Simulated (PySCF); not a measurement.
Job file and geometry (Å, from PBE0-D3(BJ)/def2-SVP) of an NMR shielding run on (Me)2Hf(OSiH2)2O, PySCF 2.14.0, density-fitted response routines, GIAO PBE0/pcSseg-1 Hf:def2-TZVP NMR shielding, core potentials past Kr, else non-relativistic, gas phase; density fitting, a coarse starting grid and PySCF grid level 2 are the driver's defaults:

```
$ OMP_NUM_THREADS=1 python probes_run.py task.json out

{"job": {"kind": "nmr", "xc": "PBE0", "basis": {"default": "pcSseg-1", "Hf": "def2-TZVP"}}, "charge": 0, "multiplicity": 1}
Hf    -0.159282     0.739547     0.008251
C     -0.364575     2.002352    -1.811628
C     -0.496513     2.001391     1.807717
O      1.564802    -0.179492     0.064777
Si     1.974392    -1.794238     0.060506
O      0.566987    -2.678120     0.016981
Si    -1.078383    -2.444103    -0.037505
O     -1.359845    -0.801911    -0.028493
H     -1.414298     2.304202    -1.984974
H      0.221662     2.934612    -1.697586
H     -0.012116     1.513614    -2.737126
H      0.332296     2.719332     1.954661
H     -0.599875     1.433287     2.748881
H     -1.419958     2.600475     1.689814
H      2.779743    -2.103835    -1.150793
H      2.716871    -2.127241     1.304918
H     -1.696629    -3.067018     1.162558
H     -1.611597    -3.035895    -1.293228
```

Problem. Write the output of this run.

Solution. 
```
coarse grid: 72288 points
cycle   1  E = -934.1710904988  dE = -1.857e+01  |g| = 1.421e+00  |ddm| = 7.337e+00
cycle   2  E = -933.5009481396  dE =  6.701e-01  |g| = 2.315e+00  |ddm| = 3.088e+00
cycle   3  E = -934.5517110215  dE = -1.051e+00  |g| = 3.251e-01  |ddm| = 2.085e+00
cycle   4  E = -934.5712104136  dE = -1.950e-02  |g| = 1.255e-01  |ddm| = 3.160e-01
cycle   5  E = -934.5740517806  dE = -2.841e-03  |g| = 4.560e-02  |ddm| = 9.935e-02
cycle   6  E = -934.5744535662  dE = -4.018e-04  |g| = 3.979e-03  |ddm| = 3.815e-02
cycle   7  E = -934.5744571513  dE = -3.585e-06  |g| = 1.242e-03  |ddm| = 5.240e-03
final grid: 148992 points
cycle   8  E = -934.5744208893  dE =  1.554e-07  |g| = 1.608e-03  |ddm| = 3.402e-03
cycle   9  E = -934.5744203334  dE =  5.558e-07  |g| = 2.173e-03  |ddm| = 3.405e-03
cycle  10  E = -934.5744215863  dE = -1.253e-06  |g| = 8.253e-05  |ddm| = 1.905e-03
cycle  11  E = -934.5744215877  dE = -1.434e-09  |g| = 3.120e-05  |ddm| = 9.019e-05
cycle  12  E = -934.5744215879  dE = -1.664e-10  |g| = 8.946e-06  |ddm| = 2.205e-05
converged SCF energy = -934.5744215879

GIAO shielding tensors (ppm)
atom      isotropic    diamagn.    paramagn.     s11        s22        s33       span
  0 Hf         nan         nan         nan        nan        nan        nan        nan
  1 C      162.242     253.927     -91.685    138.991    151.274    196.461     57.469
  2 C      162.135     253.847     -91.712    139.238    150.689    196.479     57.241
  3 O       35.417     402.543    -367.126   -107.859    -70.860    284.970    392.830
  4 Si     387.695     879.836    -492.141    367.939    395.892    399.255     31.316
  5 O      237.945     402.526    -164.580    157.186    216.295    340.355    183.170
  6 Si     387.604     879.842    -492.238    367.745    395.722    399.345     31.600
  7 O       35.032     402.579    -367.547   -108.950    -71.117    285.162    394.112
  8 H       30.833      30.349       0.484     28.718     29.533     34.249      5.530
  9 H       31.133      30.178       0.955     28.784     30.064     34.551      5.767
 10 H       30.921      31.188      -0.267     28.929     29.188     34.645      5.716
 11 H       30.857      30.314       0.543     28.759     29.567     34.244      5.485
 12 H       30.900      31.101      -0.201     28.890     29.146     34.664      5.774
 13 H       31.113      30.149       0.964     28.780     30.035     34.525      5.745
 14 H       26.159      28.402      -2.243     23.075     23.841     31.560      8.485
 15 H       26.173      28.348      -2.175     23.084     23.854     31.582      8.498
 16 H       26.167      28.338      -2.171     23.074     23.842     31.584      8.509
 17 H       26.164      28.414      -2.250     23.085     23.849     31.558      8.473
```

Problem. Turn these shieldings into chemical shifts. Referencing at the same level of theory: ¹³C (184.41 ppm), ²⁹Si (351.99 ppm), ¹H (31.27 ppm) vs TMS; ¹⁷O (334.56 ppm) vs H2O.

Solution. Averaging equivalent atoms: C 1/2: 22.2; O 3/7: 299.3; O 5: 96.6; Si 4/6: -35.7; H 14/15/16/17: 5.10; H 8/9/10/11/12/13: 0.31 ppm. No reference was computed at this level for Hf. Unscaled 17O shifts of doubly bonded oxygen tend to come out too high, by tens of ppm or more. Experimental scales use liquid or dissolved standards, which lie at an offset from isolated H2O (liquid H2O: subtract about 36 ppm).

Hf is described by an effective core potential, so it has no shielding of its own here; spin–orbit effects on the atoms bonded to it, which can be large, are absent, and the values of these neighbours are rough.

Size and cost of the density-fitted run: 223 basis functions, 3.2 min wall time on 1 thread of an Intel Xeon, shared host; peak memory 1.3 GiB.
